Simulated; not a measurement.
**Reading a saddle point**

A first-order saddle point of CH7ClOSi, closed shell, PBE0-D4/def2-TZVP, with one imaginary mode of 694i cm⁻¹:

```
11
angstrom
Si 0.8515 -0.4099 -0.3266
Cl 2.3908 -1.8221 1.0343
O -0.5508 0.1949 -0.9382
C -1.3588 1.1313 -0.2643
H 1.3145 -1.2135 -1.4591
H 1.5254 0.7262 0.3238
H 0.6944 -1.5470 1.0669
H -0.1133 -1.2138 0.8369
H -0.7577 1.9054 0.2280
H -1.9814 0.6392 0.4916
H -2.0146 1.6092 -0.9932
```

Basis: def2-TZVPP and def2-QZVPP; cores frozen in the correlated methods. Extrapolation: Hartree–Fock as exp(−7.88 √X), correlation as X^−2.97.

Question: Which contacts change along the imaginary mode, and what lies on either side? (A judgement: the text doesn't fix the answer.)

Answer: Computed: The step is CH₅ClOSi ([CH3][O][SiH2][Cl]) + H₂ → CH₆OSi ([CH3][O][SiH3]) + HCl, with the molecules in contact on both sides. Shortening one way: Si1–H8, Cl2–H7; lengthening the same way: Si1–Cl2, H7–H8.
```tsv
pair	one side (Å)	saddle (Å)	other side (Å)
Si1–H8	4.62	1.71	1.50
Cl2–H7	5.31	1.72	1.28
Si1–Cl2	2.06	2.49	3.87
H7–H8	0.75	0.90	1.96
```

Question: Which side is lower, and how far does the saddle lie above each? (An estimate is asked for; the value comes from the calculation.)

Answer: By the calculation: The side with Si1–Cl2, H7–H8 short is lower by 92.3 kJ/mol; the saddle lies 221.3 kJ/mol above it and 129.1 kJ/mol above the other (CCSD(T) at an estimated basis limit (MP2 extrapolated from triple and quadruple zeta, plus CCSD(T) − MP2 in triple zeta); electronic energies).

The T1 diagnostic stays at or below 0.013.

Labels in which every atom is bracketed show which atoms are joined, not bond orders.

For scale, one of the runs: CCSD(T)/def2-TZVPP, 244 basis functions, launched by `dft run in.yaml --threads 4 --pin off --events-out ev --progress --plain --max-ram 9574MiB`. Time: 2.2 min of wall clock on 4 CPU threads of an AMD EPYC 7R43; the host was shared. Peak host memory: 4.7 GiB.
